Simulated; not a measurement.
Series: Si29H36 with surface Si-H replaced by Si-OCH3. Gas-phase values, no solvent. Each species was relaxed from one start; no search for lower structures was made at this level. All members: neutral, multiplicity 1. Level: PBE-D3(BJ)/def2-SVP.  The ionisation energy is E(N − 1 electrons) − E(N electrons) at the parent's geometry.

```csv
species,k (number of OCH3 groups),vertical ionisation energy (Delta-SCF) (eV)
Si29H36 nanodot,0,7.55
"Si29H35(OCH3)1 nanodot, groups spread as far apart as possible",1,7.37
"Si29H34(OCH3)2 nanodot, groups spread as far apart as possible",2,7.20
"Si29H32(OCH3)4 nanodot, groups spread as far apart as possible",4,7.07
"Si29H30(OCH3)6 nanodot, groups spread as far apart as possible",6,withheld
"Si29H24(OCH3)12 nanodot, groups spread as far apart as possible",12,6.73
```

### Question
Fit vertical ionisation energy (Delta-SCF) = a + b·x to the 5 complete rows by least squares, with x = k, the number of OCH3 groups. Give a, b and the rms residual, and predict the withheld value.

### Answer
Means of the 5 rows: x̄ = 3.8, ȳ = 7.184 eV. Σ(x − x̄)² = 92.8 and Σ(x − x̄)(y − ȳ) = -5.686, so b = -0.061 and a = ȳ − b·x̄ = 7.416 eV. The rms residual is 0.089 eV. At x = 6 the line gives 7.05 eV. The run for Si29H30(OCH3)6 nanodot, groups spread as far apart as possible gave 6.96 eV, so the line is off by 0.09 eV, within twice the rms residual.

Codes: unnamed code.
